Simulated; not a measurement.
The numbers below are computed, except where a source is named.
Species: Hs. Configuration: [Rn] 5f14 6d6.25 7s1.75 (fractional occupations, a model configuration). Code: a radial shooting solver on a logarithmic mesh with Libxc functionals. Model: Dirac Kohn-Sham, BLYP, spin-unpolarised, spherical densities, finite nucleus; open shells fill j = l - 1/2 first; Fermi nuclear charge, rms radius 5.97 fm (estimated from 0.836 A^(1/3) + 0.57 fm).

Normalised radial functions P(r) = r R(r) (large component), r in bohr:

r,7s1/2
0.0006463,0.0329
0.0007585,0.0358
0.0008901,0.0388
0.001053,0.0420
0.001236,0.0451
0.001462,0.0483
0.001715,0.0512
0.002013,0.0539
0.002381,0.0561
0.002794,0.0576
0.003279,0.0582
0.003879,0.0575
0.004552,0.0553
0.005342,0.0512
0.006319,0.0444
0.007415,0.0353
0.008772,0.0227
0.01029,0.0078
0.01208,-0.0095
0.01429,-0.0294
0.01677,-0.0486
0.01968,-0.0658
0.02328,-0.0789
0.02732,-0.0831
0.03206,-0.0761
0.03792,-0.0544
0.0445,-0.0202
0.05264,0.0259
0.06178,0.0711
0.0725,0.1053
0.08576,0.1146
0.1006,0.0880
0.1181,0.0267
0.1397,-0.0588
0.1639,-0.1302
0.1939,-0.1569
0.2276,-0.1130
0.2671,-0.0075
0.3159,0.1254
0.3708,0.2096
0.4351,0.1997
0.5147,0.0766
0.604,-0.1031
0.7088,-0.2644
0.8384,-0.3331
0.9839,-0.2657
1.164,-0.0723
1.366,0.1730
1.603,0.4113
1.896,0.5952
2.225,0.6785
2.611,0.6713
3.089,0.5877
3.625,0.4665
4.254,0.3353
5.032,0.2118
5.905,0.1214
6.985,0.0588
8.197,0.0254
9.619,0.0093
11.38,0.0026
13.35,0.0006

7s1/2: eigenvalue -7.326 eV, 6 radial nodes at r = 0.0111, 0.0480, 0.125, 0.270, 0.553, 1.22 bohr, <r> = 2.83 bohr, 90 % of the charge inside 4.19 bohr.

The calculation behind this took 0.31 s of wall time on one thread (processor not recorded).
